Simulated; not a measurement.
Hf2+, 70 electrons, occupied as [Kr] 4d10 4f14 5s2 5p5 5d2 6d1 (not the ground configuration). All-electron calculation, scalar-relativistic Kohn-Sham, PBEsol, spin-polarised, spherical densities, point nucleus; open shells are filled with parallel spins first (spin-orbit coupling, left out, can overturn this in heavy ions). Program: a radial shooting solver on a logarithmic mesh with Libxc functionals.

Radial electron density D(r) = 4 pi r^2 rho(r):

| r (bohr) | D(r) (e/bohr) | spin D(r) |
|---|---|---|
| 0.001325 | 10.52 | -0.0000977 |
| 0.001825 | 16.86 | -0.000147 |
| 0.002493 | 26.01 | -0.000202 |
| 0.003434 | 39.10 | -0.000230 |
| 0.004729 | 55.84 | -0.000114 |
| 0.006512 | 74.42 | 0.000454 |
| 0.008968 | 90.44 | 0.00222 |
| 0.01235 | 97.91 | 0.00669 |
| 0.01687 | 94.32 | 0.0160 |
| 0.02324 | 87.11 | 0.0326 |
| 0.032 | 93.50 | 0.0533 |
| 0.04407 | 118.0 | 0.0650 |
| 0.06068 | 131.3 | 0.0586 |
| 0.08357 | 111.7 | 0.0749 |
| 0.1142 | 101.8 | 0.162 |
| 0.1572 | 119.0 | 0.165 |
| 0.2165 | 94.47 | -0.0364 |
| 0.2982 | 59.40 | 0.103 |
| 0.4106 | 69.92 | 0.363 |
| 0.5655 | 56.09 | -0.0346 |
| 0.7787 | 26.89 | 0.396 |
| 1.064 | 15.05 | 1.79 |
| 1.465 | 7.907 | 2.17 |
| 2.018 | 2.559 | 1.27 |
| 2.779 | 0.5592 | 0.441 |
| 3.826 | 0.2663 | 0.263 |
| 5.269 | 0.2669 | 0.267 |
| 7.199 | 0.09361 | 0.0936 |
| 9.914 | 0.007937 | 0.00794 |
| 13.65 | 0.0001076 | 0.000108 |

D(r) has 5 maxima, at r = 0.0129, 0.0588, 0.162, 0.438, 4.64 bohr, and minima at 0.0248, 0.106, 0.308, 3.74 bohr, inside which lie 1.91, 11.12, 29.76, 69.12 electrons.

Time and hardware: the run behind this took 0.33 s on one thread (processor not recorded).
